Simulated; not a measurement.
Results at the PBE0-D4/def2-TZVP geometry: size of the dipole moment (B3LYP/def2-TZVPP) 3.32 D; HOMO energy (PBE/def2-TZVPP) -6.69 eV; HOMO–LUMO gap (B3LYP/def2-TZVPP) 8.13 eV.

Each molecule was computed in one conformer, which needn't be the lowest.

Which molecule gave them?
A. `F[SiH2]N[SiH2]Cl`
B. `C[SiH](F)N[SiH](O)O`
C. `C=C[SiH2][Si](O)(O)F`
D. `CN([SiH2]O)[SiH](O)F`

B. The others give `C=C[SiH2][Si](O)(O)F`: 1.51, -6.83, 7.03; `CN([SiH2]O)[SiH](O)F`: 1.57, -6.09, 7.13; `F[SiH2]N[SiH2]Cl`: 2.39, -7.24, 8.20.

B3LYP here is the variant with VWN-RPA as its local correlation; programs differ in this.

Wall time of a run on species here: PBE0-D4/def2-TZVP vibrational analysis, 1.9 min. It ran on 4 threads (processor not recorded). Development build of the program.
